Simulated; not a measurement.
Problem. Name a neutral molecule of C, O, S, Si and H with HOMO–LUMO gap (PBE0/def2-TZVPP) between 6.95 and 7.25 eV and LUMO energy (B3LYP/def2-TZVPP) between -0.10 and 0.20 eV (PBE0-D4/def2-TZVP geometry).

Solution. `OCSC[SiH3]` (7.01 eV, 0.14 eV); `CSC(O)[SiH3]` (6.97 eV, 0.05 eV); `CO[SiH2]CS` (6.99 eV, 0.07 eV); `C[SiH](O)CS` (7.21 eV, -0.03 eV). Other molecules can fit too; these were computed, each in one conformer that needn't be the lowest.

B3LYP here is the variant with VWN-RPA as its local correlation; programs differ in this.

Wall-clock times of runs on species here: PBE0-D4/def2-TZVP vibrational analysis (2 runs), 2.7 to 3.5 min each. They ran on 4 threads of Intel Xeon Platinum 8488C (where recorded). Some shared hosts; development build.
